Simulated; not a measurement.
The numbers below are computed, except where a source is named.
Hg II, configuration [Xe] 4f14 5d10 6s1.

Code: a radial shooting solver on a logarithmic mesh with Libxc functionals. Model: scalar-relativistic Kohn-Sham, PBE, spin-polarised, spherical densities, finite nucleus; open shells are filled with parallel spins first (spin-orbit coupling, left out, can overturn this in heavy ions); Fermi nuclear charge, rms radius 5.4648 fm.

Energy parts (eV):
part                       energy
total                  -533821.81
kinetic                 598875.13
electron-nucleus      -1328857.11
Hartree                 206229.05
exchange-correlation    -10068.89

Orbitals (lengths in bohr, moments of r in powers of bohr; <r^-3> diverges for s and p1/2; r(max) is where P^2 peaks; r(90%) holds 90 % of the orbital's charge):
| orbital | occ. | eigenvalue (eV) | r(max) | <r^-3> | <1/r> | r(90%) |
|---|---|---|---|---|---|---|
| 1s up | 1 | -83144.79 | 0.01023 | - | 97.53 | 0.0304 |
| 1s down | 1 | -83144.77 | 0.01023 | - | 97.53 | 0.0304 |
| 2s up | 1 | -14744.48 | 0.05915 | - | 22.88 | 0.109 |
| 2s down | 1 | -14744.48 | 0.05915 | - | 22.88 | 0.109 |
| 2p up | 3 | -12720.31 | 0.04906 | 26780 | 20.28 | 0.103 |
| 2p down | 3 | -12720.30 | 0.04906 | 26780 | 20.28 | 0.103 |
| 3s up | 1 | -3505.857 | 0.1668 | - | 8.484 | 0.265 |
| 3s down | 1 | -3505.847 | 0.1668 | - | 8.484 | 0.265 |
| 3p up | 3 | -2920.686 | 0.1664 | 6155 | 7.721 | 0.272 |
| 3p down | 3 | -2920.676 | 0.1664 | 6155 | 7.721 | 0.272 |
| 3d up | 5 | -2303.791 | 0.1355 | 759.0 | 7.259 | 0.256 |
| 3d down | 5 | -2303.784 | 0.1355 | 759.0 | 7.260 | 0.256 |
| 4s up | 1 | -777.8296 | 0.3757 | - | 3.642 | 0.572 |
| 4s down | 1 | -777.8147 | 0.3757 | - | 3.642 | 0.572 |
| 4p up | 3 | -585.8929 | 0.3958 | 1492 | 3.284 | 0.617 |
| 4p down | 3 | -585.8749 | 0.3958 | 1492 | 3.285 | 0.617 |
| 4d up | 5 | -357.7901 | 0.4028 | 161.5 | 2.947 | 0.669 |
| 4d down | 5 | -357.7685 | 0.4028 | 161.5 | 2.947 | 0.669 |
| 4f up | 7 | -104.9297 | 0.3666 | 31.71 | 2.534 | 0.772 |
| 4f down | 7 | -104.9058 | 0.3666 | 31.72 | 2.534 | 0.772 |
| 5s up | 1 | -127.1573 | 0.8277 | - | 1.504 | 1.29 |
| 5s down | 1 | -127.1322 | 0.8278 | - | 1.504 | 1.29 |
| 5p up | 3 | -75.6351 | 0.9284 | 258.9 | 1.278 | 1.51 |
| 5p down | 3 | -75.5798 | 0.9284 | 259.3 | 1.279 | 1.51 |
| 5d up | 5 | -18.9847 | 1.164 | 15.56 | 0.8924 | 2.29 |
| 5d down | 5 | -18.6574 | 1.160 | 15.88 | 0.9005 | 2.26 |
| 6s up | 1 | -15.0864 | 2.144 | - | 0.5055 | 3.68 |
| 6s down | 0 | -14.2567 | 2.136 | - | 0.5054 | 3.70 |

The highest occupied level is 6s up at -15.086 eV. For comparison, the ionisation energy in NIST's Atomic Spectra Database is 18.757 eV (measured). In exact Kohn-Sham theory the highest level is minus the ionisation energy, but local and semilocal functionals leave it too shallow, through self-interaction and a potential that decays too fast; potentials with the right tail come closer. The spin density at the nucleus is 185.6 e/bohr^3 (1s 0.6, 2s 0.2, 3s 0.1, 4s -0.1, 5s 0.1, 6s 184.7). The density falls to 0.001 e/bohr^3 at r = 3.89 bohr.

The run behind this took 0.27 s of wall time on one thread (processor not recorded).
